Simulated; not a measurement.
Ligand exchange: SiH2(CH3)(NH2) + C2H6F2Si2 → CH9NSi2 + C2H4F2Si

Species: SiH2(CH3)(NH2), singlet; C2H6F2Si2 `C=C[Si](F)(F)[SiH3]`, singlet; CH9NSi2 `C[SiH2]N[SiH3]`, singlet; C2H4F2Si `C=C[SiH](F)F`, singlet. The partners trade H for SiH3: N–H and Si–SiH3 bonds give way to N–SiH3 and Si–H.

Shapes, held fixed at every level: PBE0-D4/def2-TZVP. Flexible molecules stand in one conformer, not always the lowest. Programs: an electronic-structure code. Electronic energies: no zero-point or thermal term.

```tsv
level	kind	ΔE (kJ/mol)	less CCSD(T)/CBS estimate
HF/def2-TZVPP	Hartree–Fock	-83.1	-15.6
PBE-D4/def2-TZVPP	GGA	-43.4	+24.1
B3LYP-D4/def2-TZVPP	global hybrid	-62.1	+5.4
B2PLYP/def2-TZVPP	double hybrid	-67.9	-0.4
MP2/def2-TZVPP	perturbation theory	-76.4	-8.9
CCSD/def2-TZVPP	coupled cluster or CI	-70.6	-3.1
CCSD(T)/CBS estimate	coupled cluster or CI	-67.5	0.0
```

The highest level, CCSD(T)/CBS estimate, gives ΔE = -67.5 kJ/mol; the levels span -83.1 to -43.4. The column of differences is taken from that level and isn't an error. No measured value is set beside it here. The CBS estimate extrapolates MP2 from def2-TZVPP and def2-QZVPP and adds CCSD(T) − MP2 in the triple-zeta set, cores frozen.

Run times: 18 of the runs behind this (inputs of 9 to 13 atoms) took 1.8 s to 3.7 min of wall time each (median 4.3 s), on 2 to 4 threads of AMD EPYC 7R13 or Intel Xeon Platinum 8488C (where recorded), plus one NVIDIA H100 GPU for 4 of the runs. Some hosts and some GPUs were shared, so the times are rough. The program was a development build.
